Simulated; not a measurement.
The uranium ion U36+, 56 electrons, occupied as [Kr] 4d10 4f10. Method: Dirac Kohn-Sham, BLYP, spin-unpolarised, spherical densities, finite nucleus; open shells fill j = l - 1/2 first; Fermi nuclear charge, rms radius 5.8571 fm; computed with a radial shooting solver on a logarithmic mesh with Libxc functionals.

Normalised radial functions P(r) = r R(r) (large component), r in bohr:

r	4d3/2
0.002064	0.0008
0.002624	0.0014
0.003362	0.0025
0.004274	0.0043
0.005434	0.0075
0.006908	0.0133
0.008852	0.0238
0.01125	0.0418
0.01431	0.0727
0.01819	0.1244
0.02312	0.2078
0.02963	0.3407
0.03766	0.5244
0.04788	0.7578
0.06086	1.0049
0.07799	1.1835
0.09915	1.1434
0.126	0.7556
0.1602	-0.0106
0.2037	-0.9700
0.261	-1.7535
0.3318	-1.9414
0.4218	-1.5346
0.5363	-0.8656
0.6872	-0.3182
0.8736	-0.0746
1.111	-0.0098

4d3/2: eigenvalue -1899.3 eV, 1 radial node at r = 0.160 bohr, <r> = 0.335 bohr, 90 % of the charge inside 0.492 bohr.

The run behind this took 0.1 s of wall time on one thread (processor not recorded).
